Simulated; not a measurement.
Input (PBE0/def2-TZVP):

Input:
```yaml
crystal:
  periodic: [false, false, false]
  atoms:
    - {symbol: N, position_ang: [-1.07507719, 0.23822819, 0.43303185]}
    - {symbol: C, position_ang: [0.23242619, 0.27986572, -0.02358309]}
    - {symbol: O, position_ang: [0.90154781, -0.66954360, -0.33390847]}
    - {symbol: H, position_ang: [-1.71882519, 0.69123646, -0.22418744]}
    - {symbol: H, position_ang: [0.63742601, 1.31832075, 0.00573087]}
basis:
  gaussian:
    orbitals: def2-TZVP
hamiltonian:
  xc: {name: PBE0}
magnetization: {spin_polarized: true, initial_magnetization: 1}
relax: {f_tol: 0.003, max_steps: 100}
```

End of the output:

```
integrals: 0.02 GiB planned
574 factors; their error is unknown
mean field: 0.31 GiB planned
mean field -4601.04180365 eV, -169.0851675859 hartree, gradient 1.6e-5 eV, S^2 0.754455; 0 other end points of the search recorded, 0 dependent functions left out
the calculation of the forces begins
reference -4601.04182368 eV, -169.0851683223 hartree; 12, 11 occupied and 93, 94 virtual orbitals, 574 factors
relax step   9: F+E_penalty+E_count = -4601.04180365 eV  Δ(F+E_penalty+E_count) = -3.594e-5 eV  max|allowed force component| = 1.856e-2 eV/Å  Δτ_max = 0.0033 Å  (41 SCF iters, accepted)
these checks for a lower state are left out or cut short: starts, cluster_reference, orbital_swaps, neighbouring_geometries, increment
integrals: 0.02 GiB planned
574 factors; their error is unknown
mean field: 0.31 GiB planned
mean field -4601.04169613 eV, -169.0851636347 hartree, gradient 1.6e-5 eV, S^2 0.754453; 0 other end points of the search recorded, 0 dependent functions left out
the calculation of the forces begins
reference -4601.04171616 eV, -169.0851643709 hartree; 12, 11 occupied and 93, 94 virtual orbitals, 574 factors
relax step  10: F+E_penalty+E_count = -4601.04169613 eV  Δ(F+E_penalty+E_count) = +1.075e-4 eV  max|allowed force component| = 5.477e-2 eV/Å  Δτ_max = 0.0038 Å  (43 SCF iters, rejected (line search))
these checks for a lower state are left out or cut short: starts, cluster_reference, orbital_swaps, neighbouring_geometries, increment
integrals: 0.02 GiB planned
574 factors; their error is unknown
mean field: 0.31 GiB planned
mean field -4601.04180992 eV, -169.0851678164 hartree, gradient 1.6e-5 eV, S^2 0.754453; 0 other end points of the search recorded, 0 dependent functions left out
the calculation of the forces begins
reference -4601.04182995 eV, -169.0851685526 hartree; 12, 11 occupied and 93, 94 virtual orbitals, 574 factors
relax step  11: F+E_penalty+E_count = -4601.04180992 eV  Δ(F+E_penalty+E_count) = -6.272e-6 eV  max|allowed force component| = 4.654e-3 eV/Å  Δτ_max = 0.0019 Å  (43 SCF iters, accepted)
these checks for a lower state are left out or cut short: starts, cluster_reference, orbital_swaps, neighbouring_geometries, increment
integrals: 0.02 GiB planned
574 factors; their error is unknown
mean field: 0.31 GiB planned
mean field evaluation 96: about -4601.0418 eV, gradient 3.9e-3 eV
mean field -4601.04181182 eV, -169.0851678864 hartree, gradient 1.6e-5 eV, S^2 0.754452; 0 other end points of the search recorded, 0 dependent functions left out
the calculation of the forces begins
reference -4601.04183186 eV, -169.0851686225 hartree; 12, 11 occupied and 93, 94 virtual orbitals, 574 factors
relax step  12: F+E_penalty+E_count = -4601.04181182 eV  Δ(F+E_penalty+E_count) = -1.905e-6 eV  max|allowed force component| = 2.165e-3 eV/Å  Δτ_max = 0.0014 Å  (42 SCF iters, accepted)
integrals: 0.02 GiB planned
574 factors; their error is unknown
mean field: 0.31 GiB planned
mean field -4601.04181182 eV, -169.0851678864 hartree, gradient 1.6e-5 eV, S^2 0.754452; 1 other end points of the search recorded, 0 dependent functions left out
the calculation of the forces begins
reference -4601.04183186 eV, -169.0851686225 hartree; 12, 11 occupied and 93, 94 virtual orbitals, 574 factors
Total energy: -4601.04183186 eV, -169.0851686225 hartree
Atom 0 at    -1.068008     0.267659     0.447682 Å, force     0.000870    -0.000055     0.000228 eV/Å
Atom 1 at     0.232281     0.288141    -0.020110 Å, force    -0.002165     0.001909     0.000827 eV/Å
Atom 2 at     0.877027    -0.667262    -0.348571 Å, force     0.001199    -0.000945    -0.000542 eV/Å
Atom 3 at    -1.721072     0.650502    -0.242206 Å, force     0.000020     0.000065    -0.000369 eV/Å
Atom 4 at     0.657270     1.319067     0.020288 Å, force     0.000075    -0.000974    -0.000144 eV/Å
Dipole moment:    -0.334882     0.533727    -0.139099 e Å
```
